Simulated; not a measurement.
`[GeH3][N]1C=C1` + `CCO` → `CC[O][GeH3]` + `C1=CN1` at 700 K and 1 bar (ligand exchange at a Ge–N bond).

Isolated molecules relaxed with PBE0-D4/def2-TZVP; ΔE leaves out vibrations. CCSD(T)/CBS adds triple-zeta CCSD(T) − MP2 to the extrapolated MP2 energy (def2 sets, frozen cores). For Ge outer-core shells are correlated without core-valence functions, which leaves a few kJ/mol of doubt a bond. Scalar relativity is left out up to krypton. One conformer a species, not always the lowest.

| species | CCSD(T)/CBS energy (Eh) | H − E (kJ/mol) | S (J/(mol·K)) |
| --- | --- | --- | --- |
| `[GeH3][N]1C=C1` | -2209.77329 | 215.9 | 426.3 |
| `CCO` | -154.88256 | 262.0 | 346.5 |
| `CC[O][GeH3]` | -2232.20346 | 322.9 | 458.0 |
| `C1=CN1` | -132.46664 | 155.6 | 307.6 |

H − E and S are ideal-gas, rigid-rotor, harmonic terms from PBE0-D4/def2-TZVP, for one conformer and one mirror image of each species. 1 Eh = 2625.50 kJ/mol, R = 8.31446 J/(mol·K).

**Question.** By hand: ΔE, ΔH, ΔS and ΔG.

**Answer.** ΔE = (-2232.20346) + (-132.46664) − (-2209.77329) − (-154.88256) = -0.01425 Eh = -37.4 kJ/mol. Δ(H − E) = 322.9 + 155.6 − 215.9 − 262.0 = 0.6, so ΔH = -36.8 kJ/mol. ΔS = 458.0 + 307.6 − 426.3 − 346.5 = -7.2 J/(mol·K). ΔG = -36.8 − 700 × (-7.2)/1000 = -31.8 kJ/mol.

**Question.** By hand: the equilibrium constant, and the temperature at which ΔG would vanish if ΔH and ΔS stayed fixed.

**Answer.** log₁₀ K = −ΔG/(RT ln 10) = 2.4. ΔG = 0 at ΔH/ΔS = 5111 K, far beyond where these terms or the molecules hold.

The number of gas molecules stays the same, so ΔS is small and ΔH decides. A doubt of 5 kJ/mol in ΔE shifts log₁₀ K by 0.4 here. Other conformers and mirror images would add mixing entropy, several J/(mol·K) or more a flexible species. Modes under 60 cm⁻¹, often nearly free rotors, make the harmonic entropy too high. These are equilibria of isolated gas molecules and say nothing of rates. Largest T1 diagnostic: 0.013 (customary marks: 0.02 for closed shells, 0.045 for open ones).

Wall-clock times of runs on species here (6 to 12 atoms): PBE0-D4/def2-TZVP relaxation (4 runs), 6 to 22 s each; PBE0-D4/def2-TZVP vibrational analysis (4 runs), 23 s to 2.9 min each. They ran on 2 to 4 threads of Arm Neoverse V1 or Arm Neoverse V2 (where recorded). Some hosts were shared, so the times are rough. The program was a development build.
